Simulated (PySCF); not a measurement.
Match the calculated data to a structure.

All candidates are C3H16Si4.

| technique | computed result |
| --- | --- |
| NMR, other nuclei | isotropic shieldings of nuclei other than C and H, by class: 420 (1 Si), 466 (1 Si), 475 (1 Si), 479 (1 Si) ppm [GIAO PBE0/pcSseg-1] |
| Rotational structure | rotational constants A, B, C: 2.623, 0.356, 0.327 GHz [GFN2-xTB] |
| Dipole | 1.02 D [PBE0/pcSseg-1] |
| 13C NMR | chemical shifts (computed TMS as zero) by class: 26.3 (1 C), 21.2 (1 C), 16.5 (1 C) ppm [GIAO PBE0/pcSseg-1] |
| 1H NMR | chemical shifts (computed TMS as zero) by class: 3.84 (2 H), 3.48 (3 H), 3.45 (2 H), 3.44 (2 H), 1.45 (2 H), 1.15 (3 H), 0.66 (2 H) ppm [GIAO PBE0/pcSseg-1] |

Gas-phase values; electronic properties from PySCF, density fitting. Levels stand in brackets. Isolated species at its GFN2-xTB geometry (one conformer only). NMR classes are plain means over equivalent atoms (diastereotopic ones count apart unless rotation or inversion swaps them), as if these changed places fast.

**Question.** Which candidate is it?
A. `CCC[SiH2][SiH]([SiH3])[SiH3]`
B. `C[SiH2][C@H]([SiH3])[SiH2]C[SiH3]`
C. `C[Si@@H]([SiH3])[SiH2]CC[SiH3]`
D. `CCC[SiH2][SiH2][SiH2][SiH3]`

**Answer.** D. It is `CCC[SiH2][SiH2][SiH2][SiH3]`. Numbering: `[CH3:1][CH2:2][CH2:3][SiH2:4][SiH2:5][SiH2:6][SiH3:7]`. Its formula, C3H16Si4, gives 0 degrees of unsaturation, so no ring and no π bond. 3 carbons fall into 3 classes; from least to most shielded: chain CH2 carbon [C2] (26.3 ppm), methyl carbon [C1] (21.2 ppm), sp3 carbon bound to silicon [C3] (16.5 ppm). Hydrogen classes from least to most shielded: 2 H on an SiH2 silicon, Si4 (3.84 ppm), 3 H on an SiH3 silicon, Si7 (3.48 ppm), 2 H on an SiH2 silicon, Si6 (3.45 ppm), 2 H on an SiH2 silicon, Si5 (3.44 ppm), 2 H on a chain CH2 carbon, C2 (1.45 ppm), 3 H on a methyl carbon, C1 (1.15 ppm), 2 H on an sp3 carbon bound to silicon, C3 (0.66 ppm). The other shieldings belong to: 420 ppm, SiH2 silicon [Si4]; 466 ppm, SiH3 silicon [Si7]; 475 ppm, SiH2 silicon [Si5]; 479 ppm, SiH2 silicon [Si6]. The optimised geometry has point group C1 and is an asymmetric top.

The others, at the same levels:
- `C[SiH2][C@H]([SiH3])[SiH2]C[SiH3]` fails: its computed 13C shifts are -8.5 (1 C), -12.1 (1 C), -15.9 (1 C) ppm, 1H shifts are 4.52 (1 H), 4.50 (1 H), 4.43 (1 H), 4.39 (1 H), 4.04 (3 H), 3.97 (3 H), 0.16 (3 H), 0.06 (1 H), -0.25 (1 H), -0.75 (1 H) ppm and rotational constant A is 1.442 GHz (against 2.623 GHz).
- `CCC[SiH2][SiH]([SiH3])[SiH3]` fails: its computed 1H shifts are 3.92 (2 H), 3.56 (6 H), 3.21 (1 H), 1.43 (2 H), 1.15 (3 H), 0.66 (2 H) ppm, rotational constant A is 1.746 GHz (against 2.623 GHz) and smallest rotational constant is 0.388 GHz (against 0.327 GHz).
- `C[Si@@H]([SiH3])[SiH2]CC[SiH3]` fails: its computed 13C shifts are 10.0 (1 C), 9.8 (1 C), -7.8 (1 C) ppm, 1H shifts are 3.99 (1 H), 3.99 (1 H), 3.87 (1 H), 3.85 (3 H), 3.47 (3 H), 0.83 (1 H), 0.81 (1 H), 0.65 (1 H), 0.62 (1 H), 0.22 (3 H) ppm and rotational constant A is 1.985 GHz (against 2.623 GHz).

Each candidate is one conformer, not necessarily the lowest. Dipoles, sizes and rotational constants follow the conformer. The torsions of the flexible species, by atom-mapped SMILES:
- `[CH3:1][CH2:2][CH2:3][SiH2:4][SiH2:5][SiH2:6][SiH3:7]`: C1–C2–C3–Si4 180°, C2–C3–Si4–Si5 180°, C3–Si4–Si5–Si6 -177°, Si4–Si5–Si6–Si7 57°
- `[CH3:1][SiH2:2][C@H:3]([SiH3:4])[SiH2:5][CH2:6][SiH3:7]`: C1–Si2–C3–Si4 66°, Si2–C3–Si5–C6 -56°, C3–Si5–C6–Si7 -55°
- `[CH3:1][CH2:2][CH2:3][SiH2:4][SiH:5]([SiH3:6])[SiH3:7]`: C1–C2–C3–Si4 180°, C2–C3–Si4–Si5 -176°, C3–Si4–Si5–Si6 57°
- `[CH3:1][Si@@H:2]([SiH3:3])[SiH2:4][CH2:5][CH2:6][SiH3:7]`: C1–Si2–Si4–C5 176°, Si2–Si4–C5–C6 176°, Si4–C5–C6–Si7 179°

Run times: 4 timed runs behind this (PBE0/pcSseg-1 NMR shielding; inputs of 23 atoms) took 75 s to 1.9 min of wall time each, on one thread of Arm Neoverse N1 or Arm Neoverse V1. The hosts were shared with other jobs, which can slow a run.
